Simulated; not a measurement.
The francium ion Fr2+, 85 electrons, occupied as [Hg] 6p5. Calculated with a radial shooting solver on a logarithmic mesh with Libxc functionals: scalar-relativistic Kohn-Sham, LDA (Slater exchange, Perdew-Wang correlation), spin-polarised, spherical densities, finite nucleus; open shells are filled with parallel spins first (spin-orbit coupling, left out, can overturn this in heavy ions); Fermi nuclear charge, rms radius 5.6951 fm; hard spherical wall at 15 bohr.

Normalised radial functions P(r) = r R(r), r in bohr:

r,6p down
0.001271,0.0022
0.002054,0.0048
0.003293,0.0102
0.005322,0.0214
0.008532,0.0425
0.01379,0.0783
0.0221,0.1211
0.03544,0.1339
0.05727,0.0412
0.09182,-0.1443
0.1484,-0.1357
0.2379,0.2018
0.3844,0.1217
0.6163,-0.3900
0.9961,-0.0159
1.597,0.7317
2.581,0.6250
4.137,0.1651
6.686,0.0095
10.72,0.0001

6p down: eigenvalue -26.736 eV, 4 radial nodes at r = 0.0641, 0.183, 0.427, 1.00 bohr, <r> = 2.15 bohr, 90 % of the charge inside 3.11 bohr.

Cost: the calculation behind this took 0.32 s (wall time) on one thread (processor not recorded).
